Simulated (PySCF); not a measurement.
2-bromobuta-1,3-diene (C₄H₅Br), SMILES C(C(Br)=C)=C. Atoms are numbered in the order given.

```xyz
10

C     -1.3278    -1.9897     0.0000
C     -0.0020    -1.8168     0.0000
C      0.7209    -0.5497     0.0000
C      2.0569    -0.4573     0.0000
Br    -0.3087     1.0450     0.0000
H     -2.0132    -1.1383     0.0000
H     -1.7588    -2.9931     0.0000
H      0.6564    -2.6931     0.0000
H      2.6563    -1.3718     0.0000
H      2.5750     0.5023     0.0000
```
Charge 0, spin multiplicity 1.

The structure is a stationary point at PBE0-D3(BJ)/def2-SVP. Other conformers were not sampled.

All values below come from PySCF with PBE/def2-TZVP.

ESP charges are fitted to the potential on shells at 1.4 to 2.0 van der Waals radii. Atomic charges (e):

```csv
atom,meta-Löwdin,ESP fit,IAO,Mulliken,Löwdin
C1,…,-0.43,-0.30,-0.23,-0.19
C2,…,-0.06,-0.15,-0.16,-0.20
C3,…,0.10,-0.04,0.15,-0.43
C4,…,-0.43,-0.32,-0.30,-0.20
Br5,-0.04,-0.07,0.01,-0.09,0.35
H6,0.13,0.18,0.16,0.13,0.13
H7,0.13,0.19,0.16,0.12,0.13
H8,0.13,0.14,0.16,0.10,0.16
H9,0.13,0.19,0.16,0.13,0.13
H10,0.14,0.19,0.17,0.14,0.13
```

Question: Complete the blanks. (An estimate is asked for; the answer gives what the named calculation found.)

Answer: 
- C1, meta-Löwdin: -0.25
- C2, meta-Löwdin: -0.11
- C3, meta-Löwdin: 0.00
- C4, meta-Löwdin: -0.27

Computed Mayer and Wiberg (Löwdin basis) orders of the bonds:
```tsv
bond	Mayer	Wiberg
C1–C2	1.87	2.10
C2–C3	1.09	1.30
C3–C4	1.75	2.03
C3–Br5	1.06	1.54
C1–H6	0.93	0.88
C1–H7	0.95	0.89
C2–H8	0.94	0.80
C4–H9	0.93	0.87
C4–H10	0.95	0.89
```
